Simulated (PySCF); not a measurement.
Worked example: entropy of an ideal gas

silylphosphine anion (H5PSi), SMILES [SiH3]P (connectivity only; charge and spin as stated), charge -1, multiplicity 2.

The structure is a stationary point at TPSSh-D3(BJ)/def2-SVPD. The spin state was assumed, not searched. This radical anion may not be stable against loss of its extra electron, which a finite basis can hold in place artificially; the entropy is that of the anion as computed.

TPSSh-D3(BJ)/def2-SVPD in PySCF gives the harmonic wavenumbers 110, 170, 321, 369, 563, 585, 856, 952, 972, 1094, 1733, 2056, 2062, 2346, 2355 cm⁻¹ and the rotational temperatures 2.7667, 0.1935, 0.1917 K. The molar mass is 64.10 g/mol, the symmetry number 1, the spin multiplicity 2.

### Question
Work out the entropy at 298.15 K and 1 atm in the rigid-rotor, harmonic-oscillator model.

### Answer

Translation (Sackur–Tetrode at 1 atm): S = R[1.5 ln M + 2.5 ln T − 1.16487] = 160.6 J/(mol K).
Rotation: q = (√π/σ) T^1.5/√(θA θB θC) = 28500, S = R[ln q + 3/2] = 97.8 J/(mol K).
Vibration: with u = 1.4388 ν/T, each mode gives R[u/(e^u − 1) − ln(1 − e^−u)]:
| ν (cm⁻¹) | modes | u | S (J/(mol K)) |
|---|---|---|---|
| 110 | 1 | 0.53 | 13.68 |
| 170 | 1 | 0.82 | 10.19 |
| 321 | 1 | 1.55 | 5.46 |
| 369 | 1 | 1.78 | 4.54 |
| 563 | 1 | 2.72 | 2.17 |
| 585 | 1 | 2.82 | 1.99 |
| 856 | 1 | 4.13 | 0.70 |
| 952 | 1 | 4.59 | 0.47 |
| 972 | 1 | 4.69 | 0.44 |
| 1094 | 1 | 5.28 | 0.27 |
| 1733 | 1 | 8.36 | 0.02 |
The stiffer modes add less than 0.005 each. Sum 39.9 J/(mol K).
Spin: R ln 2 = 5.8 J/(mol K).
Total 304.1 J/(mol K); the program's own thermochemistry gives 304.1. Translation makes up 53 % and vibration 13 %. Anharmonicity, hindered rotation and orbital degeneracy are left out.
